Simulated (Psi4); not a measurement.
The Psi4 input:
```
memory 2 GB

molecule mol {
1 1
  O     0.623757   -0.284607    0.321453
  O    -0.539542    0.250035   -0.287467
  H     1.366644   -0.205826   -0.316162
  H    -0.838253    0.982836    0.325740
  H    -1.202115   -0.500436   -0.281464
}

set basis cc-pvdz
set reference rhf

energy('mp2')
print_variables()
```

Problem. What does this run give for the MP2 correlation energy, total energy, number of basis functions, nuclear repulsion energy?

Solution. 
```json
{
  "MP2 correlation energy": "-0.3891 Eh",
  "total_energy": "-151.4446 Eh",
  "number_of_basis_functions": "43",
  "nuclear_repulsion_energy": "43.9233 Eh"
}
```
